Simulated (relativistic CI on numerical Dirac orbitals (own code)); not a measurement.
Rf⁵⁺: sensitivity of the levels to the model

Base calculation: Dirac-Coulomb-Breit CI, KLI orbitals optimised for each configuration, model QED (radiative potential, 1s self-energy scaled to tabulated hydrogen-like ionisation energies), valence Slater integrals scaled by 0.85, P86 correlation energy added to each configuration.

CI space (outside the closed core [Xe] 4f14 5d10 6s2): 5f¹³6p⁶, 5f¹⁴6p⁵, 5f¹³6p⁵6d, 5f¹²6p⁶6d, 5f¹²6p⁶7s, 5f¹²6p⁶5g, 5f¹³6p⁵6f, 5f¹²6p⁶7p, 5f¹³6p⁵7s, 5f¹²6p⁶7d, 5f¹²6p⁶8s, 5f¹²6p⁶6f. Double excitations out of closed p, d and f shells are left out; levels of such configurations are missing from the list, as are those of other unlisted configurations, and high levels can miss mixing partners.

Variants: (1) Slater integrals left unscaled; (2) valence Slater integrals scaled by 0.75; (3) QED terms removed. Shifts of the energy above 5f¹³6p⁶ ²F°7/2, in cm⁻¹, for the lowest level and the first level of each name with at least 55 % of one term (blank where a level changes its place among those of its configuration and J or its character, or is not in the variant):

```tsv
Level	Base	Δ(1)	Δ(2)	Δ(3)
5f¹³6p⁶ ²F°7/2	0.0	0.0	0.0	0.0
5f¹³6p⁶ ²F°5/2	23204.2	+133.9	-89.1	-82.1
5f¹⁴6p⁵ ²P°3/2	91112.6	+80.5	-53.1	+518.7
5f¹²6p⁶6d ⁴F9/2	178707.3	-3648.9	+2381.5	-271.9
5f¹²6p⁶6d ⁴K17/2	195885.9	-2465.5	+1632.2	-306.7
5f¹²6p⁶6d ²D3/2	197362.8	-988.3	+523.9	-280.6
5f¹²6p⁶6d ⁴I15/2	201471.3	-1596.3	+1034.9	-303.7
5f¹²6p⁶6d ⁴D1/2	219007.0	-586.0	+457.1	-356.9
5f¹²6p⁶6d ⁴K15/2	219634.7	-2278.5	+1521.6	-386.8
5f¹²6p⁶6d ²L15/2	226111.4	+1048.0	-688.3	-352.8
```

At this charge configurations can still be misplaced by up to about 7 % of their energy. Levels and lines within the n = 5 or 6 shells can be off by up to 10 % or somewhat more, and those that change n by about 2 %, since core polarisation is missing. Levels that differ in their count of f electrons can be misplaced by several ten thousand cm⁻¹, since the correlation energy of f electrons is missing or only estimated; rates across such gaps can be off by orders of magnitude.

Ionisation energy from the two ground configurations alone: base 81.64 eV; Slater integrals left unscaled 81.44 eV; valence Slater integrals scaled by 0.75 81.78 eV; QED terms removed 81.59 eV. The NIST ASD value (theoretical) is 77 eV. The gap of more than 2 % comes from missing correlation, or from a tabulated value that is itself an estimate.

LS names give the leading component of a level, which can be under half, so a name can repeat, a term be missing and a line seem to break the LS rules.

Timing: 4 timed runs behind this took 1.5 to 1.6 s of wall time each, on one thread of Arm Neoverse V2. The hosts were shared with other jobs, which can slow a run.
